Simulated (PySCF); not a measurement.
CrFO2, doublet, geometry from GFN2-xTB (such geometries of metal compounds can be far from the true shape) (the multiplicity is a formal guess).

Input for PySCF:
```python
from pyscf import gto, scf, dft

mol = gto.M(
    atom='''
Cr    0.020769   -0.019108    0.018557
O     1.470236   -0.305020   -0.409788
O    -0.423091   -0.658385    1.345392
F    -0.986180    0.907316   -0.881133
''',
    basis='sto-3g',
    charge=0,
    spin=1,
    verbose=4,
)

mf = dft.UKS(mol)
mf.xc = 'wb97x'
mf.kernel()
```

### Question
What does this run give for the total energy, Mulliken (on the basis functions themselves) charges in atom order, nuclear repulsion energy, HOMO energy?

### Answer

```json
{
 "total_energy": "-1280.3726 Eh",
 "Mulliken (on the basis functions themselves) charges in atom order": "Cr1 0.77, O2 -0.31, O3 -0.31, F4 -0.16",
 "nuclear_repulsion_energy": "242.3134 Eh",
 "HOMO energy": "-6.75 eV"
}
```

These values belong to the state on which the SCF converged, which isn't shown to be the lowest.
